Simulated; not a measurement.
Abstraction of H: C2H2F2Si + C2H5GeSi → SiH(CC)F2 + C2H6GeSi

Species: C2H2F2Si `C#C[SiH](F)F`, singlet; C2H5GeSi `[SiH2]C#[C][GeH3]`, doublet; SiH(CC)F2, doublet; C2H6GeSi `[SiH3]C#[C][GeH3]`, singlet. A radical takes H: the energy is the difference in strength between the C–H bond broken and the Si–H bond made.

Shapes, held fixed at every level: PBE0-D4/def2-TZVP. Programs: an electronic-structure code. Electronic energies: no zero-point or thermal term.

| level | kind | ΔE (kJ/mol) | core time (sum over the molecules) |
| --- | --- | --- | --- |
| HF/def2-TZVPP | Hartree–Fock | +131.6 | – |
| PBE-D4/def2-TZVPP | GGA | +200.2 | 62 s |
| r2SCAN-D4/def2-TZVPP | meta-GGA | +188.0 | 89 s |
| B3LYP-D4/def2-TZVPP | global hybrid | +193.5 | 68 s |
| BHLYP-D4/def2-TZVPP | global hybrid | +186.1 | 74 s |
| wB97X-V/def2-TZVPP | range-separated hybrid | +187.4 | 3 min |
| B2PLYP/def2-TZVPP | double hybrid | +191.1 | 93 s |

B2PLYP/def2-TZVPP gives ΔE = +191.1 kJ/mol; the levels span +131.6 to +200.2. The median of the levels is +188.0. No measured value is set beside it here. Spin contamination: C2H5GeSi (⟨S²⟩ up to 0.87), SiH(CC)F2 (⟨S²⟩ up to 1.18). Open shells run unrestricted. Relativity is left out for Ge. Outer-core shells of Ge are correlated, in sets that cover them unevenly. Core time is wall time times threads, on shared x86 and Arm servers, and rough.

Timing: 30 timed runs behind this (inputs of 6 to 10 atoms) took 0.8 s to 3.2 min of wall time each (median 5.5 s), on 2 to 4 threads of AMD EPYC 9R45 or Intel Xeon Platinum 8488C (where recorded). Some hosts were shared, so the times are rough. The program was a development build.
